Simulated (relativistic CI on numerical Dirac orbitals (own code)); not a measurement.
**Level scheme of Bk XX**

Computed by Dirac-Coulomb-Breit CI, orbitals from a KLI potential per configuration, model QED (radiative potential, 1s self-energy scaled to tabulated hydrogen-like ionisation energies), unscaled Slater integrals (own radial code, finite nucleus).

Configurations in the expansion (outside the closed core [Kr] 4d10 4f14): 5s²5p⁶5d¹⁰, 5s²5p⁶5d⁹5f, 5s²5p⁶5d⁹6s, 5s²5p⁶5d⁹5g, 5s²5p⁶5d⁹6p, 5s²5p⁵5d¹⁰5f, 5s²5p⁶5d⁹6d, 5s²5p⁵5d¹⁰5g, 5s5p⁶5d¹⁰5f. Double excitations out of closed p, d and f shells are left out; levels of such configurations are missing from the list, as are those of other unlisted configurations, and high levels can miss mixing partners.

```
No.  Configuration  Term  J   E (eV)    %  Landé g  Lifetime (s)
  1     5s²5p⁶5d¹⁰    ¹S  0    0.000  100                       
  2    5s²5p⁶5d⁹6s    ³D  3  112.640  100    1.332              
  3    5s²5p⁶5d⁹6s    ¹D  2  113.675   54    1.075      1.93e-07
  4    5s²5p⁶5d⁹6s    ³D  1  126.056  100    0.496      5.36e-05
  5    5s²5p⁶5d⁹5f   ³P°  0  126.744  100               5.53e-02
  6    5s²5p⁶5d⁹6s    ³D  2  126.783   54    1.087      1.51e-07
  7    5s²5p⁶5d⁹5f   ³P°  1  128.184   84    1.336      9.77e-10
  8    5s²5p⁶5d⁹5f   ³D°  2  130.704   46    1.265      7.81e-08
  9    5s²5p⁶5d⁹5f   ³H°  5  130.852   60    1.024              
 10    5s²5p⁶5d⁹5f   ³H°  6  132.117  100    1.165      7.05e-02
 11    5s²5p⁶5d⁹5f   ³F°  3  132.583   58    1.115      5.46e-08
 12    5s²5p⁶5d⁹5f   ³G°  4  133.128   46    1.035      3.72e-06
 13    5s²5p⁶5d⁹5f   ¹D°  2  133.147   50    0.977      1.43e-06
 14    5s²5p⁶5d⁹5f   ³F°  4  135.032   61    1.139      8.37e-07
 15    5s²5p⁶5d⁹5f   ³G°  5  136.104   79    1.157      4.39e-03
 16    5s²5p⁶5d⁹5f   ¹F°  3  136.898   42    1.091      8.24e-07
 17    5s²5p⁶5d⁹5f   ³D°  1  138.756   82    0.669      1.20e-11
 18    5s²5p⁶5d⁹6p   ³P°  2  143.400   48    1.287      9.22e-11
 19    5s²5p⁶5d⁹5f   ³H°  4  143.733   77    0.848      4.17e-05
 20    5s²5p⁶5d⁹6p   ³F°  3  144.029   46    1.103      8.08e-11
 21    5s²5p⁶5d⁹5f   ¹D°  2  144.572   43    1.082      6.41e-10
 22    5s²5p⁶5d⁹5f   ³D°  2  145.946   45    1.027      7.91e-09
 23    5s²5p⁶5d⁹5f   ¹H°  5  147.167   44    1.047      4.54e-05
 24    5s²5p⁶5d⁹5f   ³G°  3  147.679   70    0.850      7.10e-09
 25    5s²5p⁶5d⁹5f   ¹F°  3  149.202   49    1.106      2.00e-08
 26    5s²5p⁶5d⁹5f   ³G°  4  149.248   47    1.070      2.68e-07
 27    5s²5p⁶5d⁹6p   ³F°  2  157.052   77    0.756      7.95e-11
 28    5s²5p⁶5d⁹6p   ³D°  1  157.850   46    0.868      3.56e-11
 29    5s²5p⁶5d⁹6p   ³F°  4  170.629  100    1.249      1.21e-11
 30    5s²5p⁶5d⁹6p   ¹P°  1  171.249   49    1.143      1.06e-11
 31    5s²5p⁶5d⁹6p   ¹D°  2  171.463   50    1.195      1.22e-11
 32    5s²5p⁶5d⁹6p   ³D°  3  172.551   72    1.240      1.16e-11
 33    5s²5p⁶5d⁹5f   ¹P°  1  174.739   84    0.997      1.37e-13
 34    5s²5p⁶5d⁹6p   ³P°  0  182.809  100               1.26e-11
 35    5s²5p⁶5d⁹6p   ³F°  3  184.609   52    1.068      1.22e-11
 36    5s²5p⁶5d⁹6p   ³D°  1  184.627   47    0.976      6.28e-12
 37    5s²5p⁶5d⁹6p   ³D°  2  185.710   54    1.064      1.16e-11
 38    5s²5p⁶5d⁹6d    ³S  1  215.766   50    1.667      3.61e-12
 39    5s²5p⁶5d⁹6d    ³G  4  217.036   52    1.040      3.65e-12
 40    5s²5p⁶5d⁹6d    ³D  2  217.557   50    1.212      3.61e-12
 41    5s²5p⁶5d⁹6d    ³F  3  218.219   48    1.093      3.63e-12
 42    5s²5p⁶5d⁹6d    ¹P  1  221.108   56    1.105      6.00e-12
 43    5s²5p⁶5d⁹6d    ³G  5  221.413  100    1.199      5.47e-12
 44    5s²5p⁶5d⁹6d    ³D  3  222.599   59    1.185      5.61e-12
 45    5s²5p⁶5d⁹6d    ¹D  2  222.664   49    1.172      5.65e-12
 46    5s²5p⁶5d⁹6d    ³F  4  223.100   81    1.202      5.62e-12
 47    5s²5p⁶5d⁹6d    ³P  0  225.441   89               4.73e-12
 48    5s²5p⁶5d⁹6d    ³D  1  230.398   48    0.860      3.76e-12
 49    5s²5p⁶5d⁹6d    ³G  3  230.421   82    0.796      3.58e-12
 50    5s²5p⁶5d⁹6d    ³F  2  231.983   64    0.808      3.69e-12
 51    5s²5p⁶5d⁹6d    ³P  1  234.501   53    1.364      5.42e-12
 52    5s²5p⁶5d⁹6d    ³G  4  235.326   48    1.053      5.56e-12
 53    5s²5p⁶5d⁹6d    ³D  2  235.849   49    1.135      5.57e-12
 54    5s²5p⁶5d⁹6d    ³F  3  236.476   51    1.086      5.60e-12
 55    5s²5p⁶5d⁹6d    ¹S  0  239.332   89               3.91e-12
 56    5s²5p⁶5d⁹5g    ³D  1  247.900   76    0.499      6.45e-12
 57    5s²5p⁶5d⁹5g    ³D  2  250.071   68    1.093      4.90e-12
 58    5s²5p⁶5d⁹5g    ³D  3  252.541   47    1.204      3.50e-12
 59    5s²5p⁶5d⁹5g    ³I  7  254.799  100    1.142      1.56e-12
 60    5s²5p⁶5d⁹5g    ³G  3  255.368   39    0.913      2.40e-12
 61    5s²5p⁶5d⁹5g    ³G  4  255.472   47    1.123      2.26e-12
 62    5s²5p⁶5d⁹5g    ³I  6  255.543   55    1.013      1.51e-12
 63    5s²5p⁶5d⁹5g    ³G  5  255.732   71    1.167      2.10e-12
 64    5s²5p⁶5d⁹5g    ¹H  5  257.700   43    0.975      1.48e-12
 65    5s²5p⁶5d⁹5g    ¹G  4  257.773   50    1.015      1.94e-12
 66    5s²5p⁶5d⁹5g    ³H  6  257.807   80    1.133      1.53e-12
 67    5s²5p⁶5d⁹5g    ³F  2  259.296   68    0.781      2.06e-12
 68    5s²5p⁶5d⁹5g    ³F  3  266.861   36    1.152      1.54e-12
 69   5s²5p⁵5d¹⁰5f    ³G  4  267.575   35    0.977      1.21e-12
 70   5s²5p⁵5d¹⁰5f    ³G  5  268.206   55    1.117      1.34e-12
```

Energies count from the lowest computed level; ° marks odd parity; lifetimes are radiative, by E1, M1, E2, M2, E3 decay to levels of this space only; some are left blank where a channel outside the calculation adds to the decay or the decay crosses a small, uncertain gap.

The mean weight of the leading LS term, summed over parents, in these 70 levels is 63 %, and that of the leading jj configuration (from the same eigenvectors) 88 %, so jj coupling describes them better and the LS labels are nominal.

At this charge energies of transitions that change n are usually good to better than 1 %, and those within a shell (Δn = 0) to a few per cent.

LS names give the leading component of a level, which can be under half, so a name can repeat, a term be missing and a line seem to break the LS rules.

The calculation behind this took 0.77 s of wall time on one thread of Arm Neoverse V2. The host was shared with other jobs, which can slow a run.
